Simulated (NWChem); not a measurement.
System: CH6ClInO; SMILES of its parts CO.[Cl][InH2]

The following NWChem deck was run.

```
start job
memory heap 200 mb stack 900 mb global 1100 mb
geometry units angstroms
  In     0.648919     0.054435     0.165524
  H      0.747410     0.730739     1.714129
  H      1.832513     0.311676    -1.018053
  Cl    -0.787422    -1.718678    -0.142837
  C     -2.141110     1.758678    -0.055723
  O     -0.933847     1.609310    -0.795372
  H     -2.759911     2.541258    -0.502793
  H     -1.854985     2.052152     0.954001
  H     -2.698404     0.819333    -0.007642
  H     -1.153773     1.294481    -1.681692
end
basis spherical
  * library def2-svp
end
ecp
  In library def2-ecp
end
dft
  xc pbe0
  iterations 150
end
driver
  maxiter 120
end
task dft optimize
```

NWChem printed, in part:

```
             Northwest Computational Chemistry Package (NWChem) 7.3.0
             --------------------------------------------------------

 C1  symmetry detected

                             Geometry "geometry" -> ""
                             -------------------------

 Output coordinates in angstroms (scale by  1.889725989 to convert to a.u.)

  No.       Tag          Charge          X              Y              Z
 ---- ---------------- ---------- -------------- -------------- --------------
    1 In                  49.0000     0.63110519    -0.42559719     0.03489661
    2 H                    1.0000     1.31208844    -0.13136112     1.55639323
    3 H                    1.0000     1.57140085    -0.69108735    -1.34831750
    4 Cl                  17.0000    -1.57668968    -1.07453358    -0.04643624
    5 C                    6.0000    -0.72929497     2.53000941     0.42394318
    6 O                    8.0000     0.06730793     1.85353649    -0.54284718
    7 H                    1.0000    -0.86249493     3.57569949     0.13410226
    8 H                    1.0000    -0.18627911     2.47930175     1.36739406
    9 H                    1.0000    -1.70207466     2.04675109     0.54811431
   10 H                    1.0000    -0.41576413     1.83368098    -1.37908580

 Effective nuclear repulsion energy (a.u.)     482.2178978768

                                Z-matrix (autoz)
                                --------

 Units are Angstrom for bonds and degrees for angles

      Type          Name      I     J     K     L     M      Value
      ----------- --------  ----- ----- ----- ----- ----- ----------
    1 Stretch                  1     2                       1.69271
    2 Stretch                  1     3                       1.69349
    3 Stretch                  1     4                       2.30263
    4 Stretch                  1     6                       2.41787
    5 Stretch                  5     6                       1.42368
    6 Stretch                  5     7                       1.09326
    7 Stretch                  5     8                       1.08974
    8 Stretch                  5     9                       1.09328
    9 Stretch                  6    10                       0.96594
   10 Bend                     1     6     5               114.58866
   11 Bend                     1     6    10               107.70399
   12 Bend                     2     1     3               122.55043
   13 Bend                     2     1     4               117.80556
   14 Bend                     2     1     6                98.32198
   15 Bend                     3     1     4               117.34458
   16 Bend                     3     1     6                94.70801
   17 Bend                     4     1     6                91.92764
   18 Bend                     5     6    10               108.53188
   19 Bend                     6     5     7               110.03658
   20 Bend                     6     5     8               106.67779
   21 Bend                     6     5     9               111.40518
   22 Bend                     7     5     8               109.55700
   23 Bend                     7     5     9               110.15101
   24 Bend                     8     5     9               108.93397
   25 Torsion                  1     6     5     7         174.82464
   26 Torsion                  1     6     5     8          56.05976
   27 Torsion                  1     6     5     9         -62.70815
   28 Torsion                  2     1     6     5         -54.05906
   29 Torsion                  2     1     6    10        -174.92140
   30 Torsion                  3     1     6     5        -177.95284
   31 Torsion                  3     1     6    10          61.18482
   32 Torsion                  4     1     6     5          64.40625
   33 Torsion                  4     1     6    10         -56.45610
   34 Torsion                  7     5     6    10         -64.77045
   35 Torsion                  8     5     6    10         176.46467
   36 Torsion                  9     5     6    10          57.69676

                           NWChem Geometry Optimization
                           ----------------------------

 maximum gradient threshold         (gmax) =   0.000450
 rms gradient threshold             (grms) =   0.000300
 maximum cartesian step threshold   (xmax) =   0.001800
 rms cartesian step threshold       (xrms) =   0.001200
 fixed trust radius                (trust) =   0.300000
 source of zmatrix                         =   autoz

          -------------------
          Energy Minimization
          -------------------

 Using diagonal initial Hessian
 Scaling for Hessian diagonals: bonds = 1.00  angles = 0.25  torsions = 0.10

          --------
          Step   0

                                 NWChem DFT Module
                                 -----------------

[...]

      ----------------------
      Optimization converged
      ----------------------

  Step       Energy      Delta E   Gmax     Grms     Xrms     Xmax
  ---- ---------------- -------- -------- -------- -------- --------
@   26    -766.78721185 -2.2D-08  0.00003  0.00001  0.00036  0.00085
                                     ok       ok       ok       ok

                                Z-matrix (autoz)
                                --------

 Units are Angstrom for bonds and degrees for angles

      Type          Name      I     J     K     L     M      Value     Gradient
      ----------- --------  ----- ----- ----- ----- ----- ---------- ----------
    1 Stretch                  1     2                       1.71936    0.00000
    2 Stretch                  1     3                       1.71296    0.00000
    3 Stretch                  1     4                       2.43453    0.00001
    4 Stretch                  1     6                       2.35324    0.00001
    5 Stretch                  5     6                       1.41621   -0.00002
    6 Stretch                  5     7                       1.10117   -0.00001
    7 Stretch                  5     8                       1.09787   -0.00000
    8 Stretch                  5     9                       1.10261   -0.00000
    9 Stretch                  6    10                       0.97696   -0.00003
   10 Bend                     1     6     5               124.41638   -0.00001
   11 Bend                     1     6    10                92.15880   -0.00000
   12 Bend                     2     1     3               134.66346    0.00000
   13 Bend                     2     1     4               111.11498   -0.00001
   14 Bend                     2     1     6                99.34269    0.00000
   15 Bend                     3     1     4               111.57818    0.00000
   16 Bend                     3     1     6               103.54272   -0.00000
   17 Bend                     4     1     6                78.19226    0.00001
   18 Bend                     5     6    10               110.51827    0.00000
   19 Bend                     6     5     7               110.50597    0.00000
   20 Bend                     6     5     8               107.70807    0.00001
   21 Bend                     6     5     9               112.04904    0.00001
   22 Bend                     7     5     8               108.37592   -0.00000
   23 Bend                     7     5     9               109.39108   -0.00000
   24 Bend                     8     5     9               108.71286   -0.00001
   25 Torsion                  1     6     5     7        -171.67965    0.00000
   26 Torsion                  1     6     5     8          70.10833   -0.00000
   27 Torsion                  1     6     5     9         -49.40854    0.00000
   28 Torsion                  2     1     6     5           5.81547    0.00000
   29 Torsion                  2     1     6    10        -110.99298    0.00001
   30 Torsion                  3     1     6     5        -134.75380   -0.00000
   31 Torsion                  3     1     6    10         108.43775    0.00000
   32 Torsion                  4     1     6     5         115.60600   -0.00000
   33 Torsion                  4     1     6    10          -1.20246   -0.00000
   34 Torsion                  7     5     6    10         -63.91152   -0.00001
   35 Torsion                  8     5     6    10         177.87646   -0.00001
   36 Torsion                  9     5     6    10          58.35960   -0.00000

                         Geometry "geometry" -> "geometry"
                         ---------------------------------

 Output coordinates in angstroms (scale by  1.889725989 to convert to a.u.)

  No.       Tag          Charge          X              Y              Z
 ---- ---------------- ---------- -------------- -------------- --------------
    1 In                  49.0000     0.71307307    -0.41242268    -0.05284376
    2 H                    1.0000     0.65851024    -0.37945874     1.66532948
    3 H                    1.0000     1.96399283    -0.54526375    -1.21551174
    4 Cl                  17.0000    -1.44738355    -1.03405873    -0.98714487
    5 C                    6.0000    -0.57002770     2.64979445     0.48300168
    6 O                    8.0000    -0.23904446     1.69140913    -0.50572804
    7 H                    1.0000    -1.13378018     3.48440258     0.03781174
    8 H                    1.0000     0.36881498     3.04549529     0.89204111
    9 H                    1.0000    -1.15678780     2.20955028     1.30618795
   10 H                    1.0000    -1.04806250     1.28695214    -0.87498661

 Effective nuclear repulsion energy (a.u.)     474.2701352090

                Final and change from initial internal coordinates
                --------------------------------------------------

                                Z-matrix (autoz)
                                --------

 Units are Angstrom for bonds and degrees for angles

[...]
```

Level: PBE0/def2-SVP with def2 effective core potentials on In. No frequency run checked for a minimum. def2 effective core potentials on In; no spin-orbit coupling.
